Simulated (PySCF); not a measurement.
## Gd(MeCOO)3 at several levels of theory

Computed with PySCF 2.14.0 (density fitting, no spin-orbit coupling) at the geometry relaxed with PBE:

```xyz
22
Gd(MeCOO)3 (singlet in the valence; each metal's 4f electrons, 7 of them, lie in its core potential, out of spins and levels)
Gd    0.0000    0.0000   -0.0048
O     2.0780   -0.1906    1.0820
O     2.0822    0.1652   -1.1111
C     2.7241   -0.0117   -0.0147
C     4.2305    0.0074    0.0023
H     4.6405    0.0100   -1.0226
H     4.5685    0.9177    0.5384
H     4.6088   -0.8609    0.5757
O    -0.8740    1.8949    1.0820
O    -1.1841    1.7207   -1.1111
C    -1.3519    2.3650   -0.0147
C    -2.1216    3.6600    0.0023
H    -2.3289    4.0138   -1.0226
H    -3.0790    3.4976    0.5384
H    -1.5589    4.4218    0.5757
O    -1.2040   -1.7044    1.0820
O    -0.8981   -1.8858   -1.1111
C    -1.3722   -2.3533   -0.0147
C    -2.1088   -3.6674    0.0023
H    -2.3116   -4.0238   -1.0226
H    -1.4895   -4.4153    0.5384
H    -3.0499   -3.5609    0.5757
```

```
level                                                          basis    state  HOMO (eV)  gap (eV)  charge on Gd1 (e)  population of f-type functions on Gd1 (polarisation alone where 4f lies in the core)  dipole about the centre of mass (D)  largest force component (eV/Å)
  PBE  Gd lcecp-1-SVP with ECP53, O def2-SVP, C def2-SVP, H def2-SVP  singlet      -6.56      5.03               1.02                                                                                  0.07                                 0.27                            0.01
 PBE0                                                       the same  singlet      -8.31      7.77               1.25                                                                                  0.07                                 0.26                            1.06
```

In the lcecp rows the 4f levels are missing from HOMO and gap, and the state counts the valence alone.

Charges are Mulliken's, which hang on the basis. The relaxation used the grid (50, 194), these runs (75, 302) or, all-electron (x2c bases, spin-free X2C Hamiltonian), (99, 590).

**Question.** A further run in the first row's basis gives HOMO (eV) -6.67, gap (eV) 5.29, charge on Gd1 (e) 1.14, population of f-type functions on Gd1 (polarisation alone where 4f lies in the core) 0.07, dipole about the centre of mass (D) 0.24, largest force component (eV/Å) 0.24. Which level was it?
A. revPBE
B. TPSS
C. M06-L

**Answer.** B. The others give HOMO -6.50 eV (revPBE); -6.92 eV (M06-L).

In the first row's basis the gap widens with exact exchange: 5.0 to 5.7 eV for PBE, revPBE, TPSS, M06-L (none); 7.8 eV for PBE0 (a fixed share).

No frequency check is given that shows the relaxed geometry to be a minimum, and it was reached by following one of several unstable modes of a saddle point. An lcecp potential fixes the number of 4f electrons, so in runs with it no electron can move into or out of that shell.

Run times: 5 timed runs behind this (inputs of 22 atoms) took 20 to 52 s of wall time each (median 37 s), on 4 threads of Arm Neoverse V2. The hosts were shared with other jobs.
